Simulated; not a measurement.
The input (input.yaml):

```yaml
crystal:
  periodic: [false, false, false]
  atoms:
    - { symbol: Zr, position_ang: [0.0, 0.0, 0.0] }
    - { symbol: Cl, position_ang: [0.0, 0.0, 2.87] }
    - { symbol: Cl, position_ang: [2.3764, 0.0, -0.8392] }
    - { symbol: Cl, position_ang: [-1.1869, 2.0563, -0.8392] }
    - { symbol: Cl, position_ang: [-1.1869, -2.0563, -0.8392] }
    - { symbol: H, position_ang: [-2.0403, 0.0, 0.6779] }
    - { symbol: H, position_ang: [-1.6936, 0.0, 1.7104] }
basis:
  gaussian: { orbitals: def2-SVP }
hamiltonian:
  xc: blyp
relax:
  f_tol: 0.15
  max_steps: 25
  restrain:
    - { distance: [0, 5], at: 1.85, k: 30.0 }
    - { distance: [6, 1], at: 1.37, k: 30.0 }
    - { distance: [0, 1], at: 3.72, k: 30.0 }
    - { distance: [6, 5], at: 1.86, k: 30.0 }
```

Launched with:

```bash
$ dft run input.yaml --threads 4 --pin off --max-ram 5120MiB --backend cpu --events-out ev --progress --plain --runs-dir out
```

Hardware: 4 threads of Arm Neoverse V1 (shared host).

Q: Roughly how long does this run take, and how much memory?

A: 20 s, with a peak of 0.18 GiB, for 10 ionic steps.
